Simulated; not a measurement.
Reactions of CH₄Cl₂OSi (`C[Si](O)(Cl)Cl`).

Calculated with an electronic-structure code (gas phase, PBE0-D4/def2-TZVP geometries, no zero-point term in ΔE). CCSD(T)/CBS is the MP2 limit (def2-TZVPP, def2-QZVPP) plus CCSD(T) − MP2 in def2-TZVPP, frozen cores. This one scheme is used for every species. One conformer a species, not always the lowest.

| reaction | HF/CBS(def2) (kcal/mol) | CCSD(T)/CBS(def2) (kcal/mol) |
| --- | --- | --- |
| `C[Si](O)(Cl)Cl` → `CO[SiH](Cl)Cl` | 22.3 | 26.4 |
| `C[Si](O)(Cl)Cl` + H–F → `O[Si](F)(Cl)Cl` + CH₄ | -37.6 | -31.2 |
| `C[Si](O)(Cl)Cl` + H₂ → `O[SiH](Cl)Cl` + CH₄ | -8.0 | -2.2 |
| `C[Si](O)(Cl)Cl` + H₂ → `C[SiH](O)Cl` + HCl | 17.7 | 21.9 |
| `C[Si](O)(Cl)Cl` → `CCl` + `O[Si]Cl` | 74.6 | 77.4 |
| `C[Si](O)(Cl)Cl` + HCl → `C[Si](Cl)(Cl)Cl` + H₂O | 6.2 | 2.7 |
| `C[Si](O)(Cl)Cl` + `C#C` → `C#C[Si](C)(Cl)Cl` + H₂O | 21.4 | 17.0 |
| `C[Si](O)(Cl)Cl` + H–F → `C[Si](O)(F)Cl` + HCl | -16.2 | -11.4 |
| `C[Si](O)(Cl)Cl` + H₂ → `C[SiH](Cl)Cl` + H₂O | 20.3 | 21.9 |
| `C[Si](O)(Cl)Cl` + H₂O → `C[Si](O)(O)Cl` + HCl | -4.4 | -1.4 |

Largest T1 diagnostic: 0.014, for `O[Si]Cl`.

Wall times of runs on species here (2 to 10 atoms): PBE0-D4/def2-TZVPP single point (18 runs), 0.05 to 8.5 s each; PBE0-D4/def2-TZVP vibrational analysis (17 runs), 0.15 s to 3.4 min each. They ran on 2 to 4 threads of various AMD EPYC and Arm Neoverse processors (where recorded). Some hosts were shared, and the program was a development build.
